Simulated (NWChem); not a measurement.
Molecule: CH7BO; SMILES of its parts BC.O

```xyz
10

B      0.7313     0.1552     0.0116
H      1.4083    -0.0249    -0.9707
H      1.3034    -0.0359     1.0635
C     -0.3237     1.3500    -0.0283
H     -1.0246     1.3630     0.8210
H     -0.9163     1.3811    -0.9521
H      0.2267     2.3006     0.0244
O     -0.2783    -1.3105    -0.0764
H     -0.8240    -1.3185     0.7295
H      0.3387    -2.0578     0.0078
```
Atoms are numbered in this order, from 1.

Computed with NWChem. Medium grid unless said otherwise, to which SCAN and Minnesota functionals are sensitive. Geometry: optimised at B3LYP/6-31G* (spherical d). Hybrids' shares of exact exchange are those that their runs print; pure functionals count as 0. The functionals differ in more than this share.

```
row                 share of exact exchange  highest occupied level (eV)
------------------  -----------------------  ---------------------------
PBE/def2-SVP                           0.00                        -6.27
N12/def2-SVP                           0.00                        -6.16
B3LYP/def2-SVP                         0.20                        -7.52
MPW1K/def2-SVP                         0.43                        -8.81
MN15/def2-SVP                          0.44                        -8.36
BHandHLYP/def2-SVP                     0.50                     withheld
```

**Question.** Fit a straight line of the last column on the one before it, predict the withheld value, and compare with the run.

**Answer.** 
1. Means of the 5 shown rows: x = 0.214, y = -7.424. Slope Σ(x − x̄)(y − ȳ)/Σ(x − x̄)² = -1.027/0.1895 = -5.419; intercept -6.264.
2. The shown rows scatter about the line by 0.185 (root mean square); the largest residual is +0.29, at MN15/def2-SVP.
3. At x = 0.50 (BHandHLYP/def2-SVP; beyond the shown range) the line gives -8.97.
4. The run gives -9.13, -0.16 from the line, 0.9 times the scatter.
